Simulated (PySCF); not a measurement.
H3AlF2Si (SMILES [F][Al]([F])[SiH3]), singlet, geometry from GFN2-xTB (such geometries of metal compounds can be far from the true shape); PBE0/6-31G, IEF-PCM(dichloromethane) in PySCF.

Here is a job for PySCF.
```python
from pyscf import gto, scf, dft, solvent

mol = gto.Mole()
mol.atom = '''
    Al   -0.40344110    0.21418151   -0.27886861
    F    -1.86736396   -0.52982458   -0.50855170
    F    -0.35102165    1.69968854   -1.01324391
    Si    1.40851671   -0.74277383    0.96677384
    H     1.92499235    0.16235555    2.00884772
    H     2.56751063   -1.09496517    0.12696881
    H     0.99846807   -1.98169192    1.65080221
'''
mol.basis = '6-31g'
mol.verbose = 4
mol.build()

mf = dft.RKS(mol)
mf.xc = 'pbe0'
mf = mf.PCM()
mf.with_solvent.method = 'IEF-PCM'
mf.with_solvent.eps = 8.93
mf.kernel()
```

It wrote (shortened):

```
PySCF version 2.14.0

[INPUT] verbose = 4
[INPUT] num. atoms = 7
[INPUT] num. electrons = 48
[INPUT] charge = 0
[INPUT] spin (= nelec alpha-beta = 2S) = 0
[INPUT] symmetry False subgroup None
[INPUT] Mole.unit = angstrom
[INPUT] Symbol           X                Y                Z      unit          X                Y                Z       unit  Magmom
[...]
nuclear repulsion = 196.213371625758
number of shells = 30
number of NR pGTOs = 148
number of NR cGTOs = 50
basis = 6-31g
ecp = {}

******** <class 'pyscf.solvent._attach_solvent.PCMRKS'> ********
method = PCMRKS
initial guess = minao
damping factor = 0
level_shift factor = 0
DIIS = <class 'pyscf.scf.diis.CDIIS'>
diis_start_cycle = 1
diis_space = 8
diis_damp = 0
SCF conv_tol = 1e-09
SCF conv_tol_grad = None
SCF max_cycles = 50
direct_scf = True
direct_scf_tol = 1e-13
XC library pyscf.dft.libxc version 7.1.2
    S. Lehtola, C. Steigemann, M. J. T. Oliveira, and M. A. L. Marques,  SoftwareX 7, 1–5 (2018)
XC functionals = pbe0
    C. Adamo and V. Barone,  J. Chem. Phys. 110, 6158 (1999)
    M. Ernzerhof and G. E. Scuseria,  J. Chem. Phys. 110, 5029 (1999)
radial grids:
    Treutler-Ahlrichs [JCP 102, 346 (1995); DOI:10.1063/1.469408] (M4) radial grids

becke partition: Becke, JCP 88, 2547 (1988); DOI:10.1063/1.454033
pruning grids: <function nwchem_prune>
grids dens level: 3
symmetrized grids: False
atomic radii adjust function: <function treutler_atomic_radii_adjust>
small_rho_cutoff = 0
******** <class 'pyscf.solvent.pcm.PCM'> (In testing) ********

WARN: PCM is an experimental feature. It is still in testing.
Features and APIs may be changed in the future.

lebedev_order = 29 (302 grids per sphere)
eps = 8.93
frozen = False
Set gradient conv threshold to 3.16228e-05
Initial guess from minao.
tot grids = 96312
PCM E_diel = -0.000627734904820576
Solvent Energy = -0.000627734904820576
init E= -732.963811664685
[...]
PCM E_diel = -0.0238433602746056
Solvent Energy = -0.0238433602746056
cycle= 1 E= -732.877599519335  delta_E= 0.0862  |g|= 0.855  |ddm|=  2.2
[...]
PCM E_diel = -0.00374971258209399
Solvent Energy = -0.00374971258209399
cycle= 2 E= -732.677626372783  delta_E=  0.2  |g|= 1.41  |ddm|= 2.15
[...]
PCM E_diel = -0.0151264483398472
Solvent Energy = -0.0151264483398472
cycle= 3 E= -733.007277147852  delta_E= -0.33  |g|= 0.016  |ddm|= 1.38
[...]
PCM E_diel = -0.0150600168447973
Solvent Energy = -0.0150600168447973
cycle= 4 E= -733.007360759976  delta_E= -8.36e-05  |g|= 0.00377  |ddm|= 0.0442
[...]
PCM E_diel = -0.0150533790449734
Solvent Energy = -0.0150533790449734
cycle= 5 E= -733.007366503736  delta_E= -5.74e-06  |g|= 0.000886  |ddm|= 0.00869
[...]
PCM E_diel = -0.0150538981407004
Solvent Energy = -0.0150538981407004
cycle= 6 E= -733.007366762183  delta_E= -2.58e-07  |g|= 0.00034  |ddm|= 0.00174
[...]
PCM E_diel = -0.0150571314059098
Solvent Energy = -0.0150571314059098
cycle= 7 E= -733.007366787883  delta_E= -2.57e-08  |g|= 0.000185  |ddm|= 0.000498
[...]
PCM E_diel = -0.0150575544030398
Solvent Energy = -0.0150575544030398
cycle= 8 E= -733.007366793663  delta_E= -5.78e-09  |g|= 1.87e-05  |ddm|= 0.00016
[...]
PCM E_diel = -0.0150573590002316
Solvent Energy = -0.0150573590002316
cycle= 9 E= -733.007366793755  delta_E= -9.17e-11  |g|= 9e-07  |ddm|= 3.11e-05
[...]
PCM E_diel = -0.0150573570967482
Solvent Energy = -0.0150573570967482
Extra cycle  E= -733.007366793756  delta_E= -5.68e-13  |g|= 8.77e-07  |ddm|= 2.37e-06
converged SCF energy = -733.007366793756
```
